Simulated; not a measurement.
Compare A (`C[B]([SiH3])[SnH3]`) with its isomer B (`[BH2][SnH]([CH3])[SiH3]`).

Calculated with an electronic-structure code (gas phase, PBE0-D4/def2-TZVP geometries, no zero-point term in ΔE). CBS: MP2 limit from def2 TZ/QZ plus the TZ coupled-cluster correction, frozen cores. DFT in def2-TZVPP. B3LYP here is the variant with VWN-RPA as its local correlation; programs differ in this. Elements past krypton have def2 core potentials. For Sn outer-core shells are correlated without core-valence functions, which leaves a few kJ/mol of doubt a bond.

Task: Which is lower in electronic energy at CCSD(T)/CBS, and by how much? (Best estimate.)

Result: Computed: B, by 18.2 kJ/mol.

Task: Give E(B) − E(A) in kJ/mol with HF/def2-TZVPP, B3LYP, CCSD/def2-TZVPP, CCSD(T)/def2-TZVPP, ωB97M-V, PBE-D4, r2SCAN-D4. (An estimate is asked.)

Result: the program gave: HF/def2-TZVPP -17.0, B3LYP -11.4, CCSD/def2-TZVPP -13.5, CCSD(T)/def2-TZVPP -13.1, ωB97M-V -8.6, PBE-D4 -2.7, r2SCAN-D4 -4.5. None reverses the order clearly.

Largest T1 diagnostic: 0.014.

Wall times of runs on species here (13 atoms): PBE-D4/def2-TZVPP single point (2 runs), 2.5 to 3.5 s each; CCSD(T)/def2-TZVPP single point (2 runs), 2.7 to 5.5 min each. They ran on 4 threads of Arm Neoverse V1 or Intel Xeon Platinum 8559C. The hosts were shared with other jobs. The program was a development build.
